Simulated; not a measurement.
Mulliken charges of `C[O][Ga]([NH2])[F]` from ωB97M-V/def2-TZVPP (PBE0-D4/def2-TZVP geometry).

```csv
atom,x (Å),y (Å),z (Å),charge (e)
C1,-0.155,-0.789,-1.546,-0.189
O2,-0.266,-1.308,-0.243,-0.388
Ga3,-0.063,-0.289,1.188,0.734
N4,0.209,1.492,1.202,-0.352
F5,-0.255,-1.117,2.712,-0.382
H6,-0.758,0.116,-1.697,0.104
H7,0.884,-0.555,-1.809,0.109
H8,-0.514,-1.547,-2.248,0.120
H9,0.540,1.983,0.389,0.117
H10,0.459,1.962,2.055,0.127
```

Q: By hand: the dipole of these point charges (1 e Å = 4.8032 D).

A: Σ q r = (0.187, 0.593, -0.538) e Å, of length 0.822 e Å = 3.95 D.

Q: How does the dipole of the full density compare? (Estimate.)

A: The calculation gave: (0.244, 0.585, -0.407) e Å, 3.62 D; the point charges give 1.09 times that, at 9° from its direction.

Point charges leave out the atoms' own dipoles, such as those of lone pairs, and Mulliken's split depends on the basis, so the close match here is no proof of good charges.

Wall-clock times of runs on this molecule (10 atoms): PBE0-D4/def2-TZVPP single point, 2.5 s; PBE0-D4/def2-TZVP vibrational analysis, 2.1 min. They ran on 4 threads of Arm Neoverse V2. The hosts were shared with other jobs. The program was a development build.
